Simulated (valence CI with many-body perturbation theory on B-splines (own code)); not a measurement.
**Sensitivity of CI+MBPT for Br20+**

Calculated by configuration interaction combined with many-body perturbation theory (CI+MBPT): five valence electrons over a frozen Dirac-Fock core [Ne], a basis of 6 s, 6 p, 5 d, 3 f, 1 g functions for each j, with the one-electron correlation potential Σ1 (screened to all orders), the two-electron term Σ2, the three-electron term Σ3, Breit, model QED; selected single and double excitations, second order for the rest, scaled by the run's own slope (own B-spline code, finite nucleus).

No measured spectrum was set against this ion. As an estimate, levels of excited configurations hold to 0.05 to 0.15 % of their energy, terms of the ground configuration to about 0.5 %. Among the levels kept, up to 1100 cm⁻¹ of a level comes from second order outside the variational space, and about a tenth of that is noise between levels of different J, which matters for small intervals.

The reference run has the lowest level 3s2.3p3 4S°_3/2 and an ionisation energy of 862.137 eV. Its largest variational space holds 9997 state functions.

Names give the largest LS component (configuration and term), which can be under half, so a name can repeat, a term be missing and a line seem to break the LS rules; names also repeat where a configuration has a term twice.

Changed runs:
A. QED terms on → off
B. orbitals per symmetry with explicit Σ2 and valence Breit (the others get mean screening factors) 5 → 4
C. box radius (bohr) 4.0137 → 3.06
D. Davidson iteration limit 60 → 1 (bad on purpose)

Excitation energies of the reference run in cm⁻¹, and shifts in cm⁻¹:

| Level | Reference | A | B | C | D |
| --- | --- | --- | --- | --- | --- |
| 3s2.3p3 2D°_3/2 | 71190 | -78 | +4.0 | 0 | +159 |
| 3s2.3p3 2D°_5/2 | 97301 | -120 | +3.8 | 0 | +362 |
| 3s2.3p3 2P°_1/2 | 141627 | -102 | +7.5 | +0.1 | -164 |
| 3s2.3p3 2P°_3/2 | 195045 | -258 | +10 | +0.2 | +154 |
| 3s.3p4 4P_5/2 | 485465 | +1730 | -5.2 | +0.1 | +1494 |
| 3s.3p4 4P_3/2 | 530612 | +1601 | -1.2 | +0.2 | +1382 |
| 3s.3p4 4P_1/2 | 542251 | +1615 | -0.3 | +0.3 | +345 |
| 3s.3p4 2D_3/2 | 603847 | +1363 | +0.5 | +0.3 | +1697 |
| 3s.3p4 2D_5/2 | 624382 | +1390 | +0.2 | +0.2 | +1861 |
| 3s2.3p2.3d 2P_3/2 | 679112 | +705 | +2.5 | +0.5 | +1905 |
| 3s.3p4 2S_1/2 | 689022 | +1156 | +2.7 | +0.3 | +1017 |
| 3s2.3p2.3d 4F_3/2 | 694089 | +323 | +4.1 | +0.6 | +2018 |
| Ionisation energy (eV) | 862.137 | -0.002 | +0.006 | +6.9e-05 | -0.116 |

Run D: The Davidson iterations stopped at their limit.

Timing: 5 timed runs behind this (1 unconverged or failed) lasted 18 to 26 s of wall time each (median 25 s), on one thread of Intel Xeon Platinum 8488C (Sapphire Rapids). The hosts were shared with other jobs.
